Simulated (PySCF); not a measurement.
Compound: C6H11N.
Atom-mapped SMILES: `[CH2:1]=[CH:2][N:3]1[CH2:4][CH2:5][CH2:6][CH2:7]1` (hydrogens: H8, H9 on C1; H10 on C2; H11, H12 on C4; H13, H14 on C5; H15, H16 on C6; H17, H18 on C7)

The same species was optimised twice, with GFN2-xTB and with PBE0-D3(BJ)/def2-SVP (PySCF), and the same property calculations (PySCF, gas phase) were run on both structures.

| coordinate | GFN2-xTB | PBE0-D3(BJ)/def2-SVP | change |
| --- | --- | --- | --- |
| C1=C2 (Å) | 1.332 | 1.348 | +0.016 |
| N3–C7 (Å) | 1.443 | 1.447 | +0.004 |
| C6–C7 (Å) | 1.528 | 1.525 | -0.003 |
| C2–N3 (Å) | 1.361 | 1.363 | +0.002 |
| C4–C5 (Å) | 1.528 | 1.527 | -0.001 |
| C5–C6 (Å) | 1.528 | 1.527 | -0.001 |
| N3–C4 (Å) | 1.443 | 1.443 | 0.000 |
| C2–N3–C4 (°) | 123.8 | 122.7 | -1.1 |
| N3–C7–C6 (°) | 103.7 | 103.0 | -0.7 |
| C4–N3–C7 (°) | 112.5 | 113.1 | +0.6 |
| C2–N3–C7 (°) | 123.7 | 124.2 | +0.5 |
| C1–C2–N3 (°) | 126.5 | 127.0 | +0.5 |
| C4–C5–C6 (°) | 102.7 | 103.2 | +0.5 |
| N3–C4–C5 (°) | 104.0 | 103.6 | -0.4 |
| C5–C6–C7 (°) | 102.5 | 102.8 | +0.3 |
| C1–C2–N3–C4 (°) | 2 | 1 | -1 |

Rotational constants: A = 6139, B = 1929, C = 1547 MHz (GFN2-xTB) against A = 6071, B = 1926, C = 1541 MHz (PBE0-D3(BJ)/def2-SVP). Point groups within 0.08 Å: C1 and C1. Atoms that the bonding makes alike are paired by their places after alignment.

On the GFN2-xTB structure: HOMO (eV) -5.27 [PBE0/pcSseg-1]; LUMO (eV) 1.21 [PBE0/pcSseg-1]; dipole (D) 2.17 [PBE0/pcSseg-1]; GIAO shielding of C1 (ppm) 107.3 [PBE0/pcSseg-1]; GIAO shielding of C2 (ppm) 45.2 [PBE0/pcSseg-1]; GIAO shielding of N3 (ppm) 172.8 [PBE0/pcSseg-1]; GIAO shielding of C4/C7 (mean) (ppm) 136.5 [PBE0/pcSseg-1]; GIAO shielding of C5/C6 (mean) (ppm) 157.3 [PBE0/pcSseg-1].

What do these properties become on the PBE0-D3(BJ)/def2-SVP structure?

```json
{"property": "HOMO (eV)", "level": "PBE0/pcSseg-1", "on GFN2-xTB": "-5.27", "on PBE0-D3(BJ)/def2-SVP": "-5.29", "change": "-0.02"}
{"property": "LUMO (eV)", "level": "PBE0/pcSseg-1", "on GFN2-xTB": "1.21", "on PBE0-D3(BJ)/def2-SVP": "1.15", "change": "-0.06"}
{"property": "dipole (D)", "level": "PBE0/pcSseg-1", "on GFN2-xTB": "2.17", "on PBE0-D3(BJ)/def2-SVP": "2.19", "change": "+0.02"}
{"property": "energy, GFN2-xTB geometry as zero (kcal/mol)", "level": "PBE0/pcSseg-1", "on GFN2-xTB": "0.0", "on PBE0-D3(BJ)/def2-SVP": "-0.4", "change": "-0.4"}
{"property": "GIAO shielding of C1 (ppm)", "level": "PBE0/pcSseg-1", "on GFN2-xTB": "107.3", "on PBE0-D3(BJ)/def2-SVP": "104.0", "change": "-3.3"}
{"property": "GIAO shielding of C2 (ppm)", "level": "PBE0/pcSseg-1", "on GFN2-xTB": "45.2", "on PBE0-D3(BJ)/def2-SVP": "42.4", "change": "-2.8"}
{"property": "GIAO shielding of N3 (ppm)", "level": "PBE0/pcSseg-1", "on GFN2-xTB": "172.8", "on PBE0-D3(BJ)/def2-SVP": "169.1", "change": "-3.7"}
{"property": "GIAO shielding of C4/C7 (mean) (ppm)", "level": "PBE0/pcSseg-1", "on GFN2-xTB": "136.5", "on PBE0-D3(BJ)/def2-SVP": "135.5", "change": "-1.0"}
{"property": "GIAO shielding of C5/C6 (mean) (ppm)", "level": "PBE0/pcSseg-1", "on GFN2-xTB": "157.3", "on PBE0-D3(BJ)/def2-SVP": "155.9", "change": "-1.4"}
```

The heavy atoms differ by 0.019 Å rms after alignment (one structure mirrored). Among bonds between heavy atoms C1=C2 changes most (+0.016 Å). Changes are differences of the printed values. Neither structure is proved a minimum here.

Wall times with 18 atoms in the input: PBE0/pcSseg-1 NMR shielding (2 runs), 18 to 24 s each; PBE0-D3(BJ)/def2-SVP geometry optimisation, 43 s. They ran on one thread (processor not recorded). Each time covers all that its run computed.
